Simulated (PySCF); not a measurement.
Species: trans-Si(NCMe)2Cl4, C₄H₆Cl₄N₂Si.
SMILES: `CC#N->[Si](Cl)(Cl)(Cl)(Cl)<-N#CC`

The closed-shell ground state was solved at several levels (PySCF, density fitting, gas phase, non-relativistic). Geometry: PBE0-D3(BJ)/def2-SVP; no solvent, vibrations or thermal averaging. The dipole stays under 0.02 D at every level.

```json
{"level": "PBE0/pcSseg-1", "basis functions": "252", "HOMO (eV)": "-6.64", "LUMO (eV)": "-0.82", "gap (eV)": "5.82"}
{"level": "wB97X-D/def2-SVPD", "basis functions": "300", "HOMO (eV)": "-8.48", "LUMO (eV)": "0.95", "gap (eV)": "9.43"}
```

(1) What might wB97X-D/pcSseg-1 (252 basis functions) give for the same quantities?

(2) Over all these levels, which gives the widest orbital gap and which the narrowest?

Results:

(1) HOMO -8.52 eV, LUMO 0.98 eV, gap 9.50 eV.

(2) wB97X-D/pcSseg-1 (range-separated hybrid) has the widest, 9.50 eV, and PBE0/pcSseg-1 (global hybrid, 25 % exact exchange) the narrowest, 5.82 eV. The two share the basis. From the narrowest to the widest the HOMO moves by -1.88 eV and the LUMO by +1.80 eV.

Wall time of the runs with 17 atoms in the input: wB97X-D/pcSseg-1 NMR shielding, 48 s; PBE0/pcSseg-1 NMR shielding, 49 s; TDDFT wB97X-D/def2-SVPD, 81 s. They ran on 2 threads of Intel Xeon Platinum 8488C. The times give a sense of scale, and aren't a controlled comparison. The hosts were shared with other jobs.
